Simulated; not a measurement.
Species: Rf4+. Configuration: [Rn] 5f14 (the NIST ground configuration). Method: non-relativistic Kohn-Sham, exchange-only LDA, spin-polarised, spherical densities, point nucleus; relativity is left out, which matters for an element this heavy; computed with a radial shooting solver on a logarithmic mesh with Libxc functionals.

Radial electron density D(r) = 4 pi r^2 rho(r):

```
   r/bohr * D(r) (the largest magnitude, 193, reaches the edge; | marks zero)
 0.001551 |    *
 0.002086 |       *
 0.002782 |            *
  0.00374 |                  *
 0.004988 |                         *
 0.006707 |                                *
 0.008945 |                                     *
  0.01203 |                                      *
  0.01604 |                                    *
  0.02157 |                                    *
    0.029 |                                            *
  0.03867 |                                                      *
  0.05199 |                                                      *
  0.06935 |                                                 *
  0.09324 |                                                     *
   0.1244 |                                                      *
   0.1672 |                                         *
    0.223 |                                          *
   0.2998 |                                      *
   0.3999 |                  *
   0.5376 |                *
    0.717 |              *
    0.964 |       *
    1.296 |   *
    1.729 | *
    2.324 *
      3.1 *
    4.168 *
```

D(r) has 5 maxima, at r = 0.0110, 0.0450, 0.111, 0.249, 0.597 bohr, and minima at 0.0182, 0.0722, 0.189, 0.473 bohr, inside which lie 1.88, 11.34, 31.47, 62.10 electrons.

Time and hardware: the run behind this needed 0.47 s of wall time on one thread (processor not recorded).
